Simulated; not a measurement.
Problem. Species: Sg. Configuration: [Hg] 5f14 6p5.5 6d4.5 7s2 (fractional occupations, a model configuration). Calculated with a radial shooting solver on a logarithmic mesh with Libxc functionals: Dirac Kohn-Sham, XLYP, spin-unpolarised, spherical densities, point nucleus; open shells are shared between the two j in proportion to 2j + 1.

Spin-orbit splittings of the eigenvalues, e(l+1/2) - e(l-1/2), with zeta = 2 splitting/(2l+1) and mean radii in bohr:

| shell | occ. | splitting (eV) | zeta (eV) | <r> j=l-1/2 | <r> j=l+1/2 |
|---|---|---|---|---|---|
| 2p | 6 | 7999 | 5333 | 0.03519 | 0.04757 |
| 3p | 6 | 1910 | 1274 | 0.1092 | 0.1313 |
| 3d | 10 | 346.8 | 138.7 | 0.1122 | 0.1184 |
| 4p | 6 | 532.0 | 354.7 | 0.2487 | 0.2898 |
| 4d | 10 | ? | ? | 0.2821 | 0.2934 |
| 4f | 14 | 25.90 | 7.400 | 0.2738 | 0.2791 |
| 5p | 6 | 145.1 | 96.75 | 0.5177 | 0.6018 |
| 5d | 10 | 20.99 | 8.397 | 0.6469 | 0.6740 |
| 5f | 14 | 3.711 | 1.060 | 0.8514 | 0.8753 |
| 6p | 5.5 | 25.38 | 16.92 | 1.179 | 1.440 |
| 6d | 4.5 | 1.449 | 0.5795 | 2.192 | 2.423 |

Estimate the 4d splitting.

Solution. 90.27 eV (zeta = 36.11 eV).

Time and hardware: the run behind this took 0.23 s (wall time) on one thread (processor not recorded).
